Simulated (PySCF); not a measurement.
## Heavy-atom effects in SMILES CC[C@H](C)Br, C$_{4}$H$_{9}$Br

Geometry (Å), atoms numbered from 1 in this order:
```xyz
14

C     1.8708   -0.2991    0.4869
C     0.6406   -0.1749   -0.3935
C    -0.6485    0.1536    0.3383
C    -1.8708    0.1364   -0.5526
Br   -0.5125    1.9243    1.1978
H     1.7385   -1.0825    1.2503
H     2.0786    0.6462    1.0099
H     2.7570   -0.5595   -0.1103
H     0.4622   -1.1315   -0.9186
H     0.8022    0.5805   -1.1813
H    -0.7832   -0.5286    1.1913
H    -1.9902   -0.8674   -0.9929
H    -1.7693    0.8618   -1.3736
H    -2.7834    0.3768    0.0097
```

Method: GIAO shieldings at PBE0/pcJ-1 (dyall-v2z on Br), isolated molecule, finite nuclei, structure from PBE0-D3(BJ)/def2-SVP; PySCF 2.14 with density-fitted X2C routines.

Equivalent atoms are averaged.

Isotropic shieldings, non-relativistic:
```csv
atoms,σ (ppm)
Br5,2184
C1,169.8
C2,146.6
C3,120.1
C4,155.0
H6/H7/H8,30.21
H9,29.79
H10,29.97
H11,27.75
H12/H13/H14,29.84
```

**Question.** How do these values change with scalar relativity and with spin–orbit coupling?

**Answer.** 
```
      atoms  place against the nearest atom past Zn  scalar change  spin change  σ, full (ppm)
        Br5                                  itself             -9         +318           2494
         C1                            3 bonds away            0.0         +0.6          170.3
         C2                            2 bonds away           -0.1         +1.4          147.8
         C3                                  bonded           -1.5        +11.7          130.3
         C4                            2 bonds away            0.0         +1.3          156.2
   H6/H7/H8                            4 bonds away          -0.01        +0.03          30.23
         H9                            3 bonds away          -0.01        +0.17          29.95
        H10                            3 bonds away          -0.01        -0.05          29.91
        H11                            2 bonds away          -0.03        -0.04          27.67
H12/H13/H14                            3 bonds away          -0.01        -0.11          29.72
```

Scalar change: spin-free X2C less non-relativistic. Spin change: spin–orbit X2C less spin-free X2C; at a heavy nucleus it also holds the spin-dependent field terms, which shield all compounds of the element alike (a few ppm at F already). Among H and C the largest spin change is at C3 (bonded): shielded by 11.7 ppm, so its chemical shift falls against a spin-free estimate.

**Question.** How much does spin–orbit coupling lower the total energy, and what happens to the HOMO–LUMO gap?

**Answer.** With screened-nuclear spin–orbit coupling the energy falls by 2.1 eV, nearly all of it in the cores of the heavy atoms; the gap goes from 7.88 to 7.74 eV.

Run times: 3 timed runs behind this (PBE0/pcJ-1 Br:dyall-v2z NMR shielding; inputs of 14 atoms) took 60 s to 3.3 min of wall time each, on one thread of Arm Neoverse V1. The hosts were shared, so the times are rough.
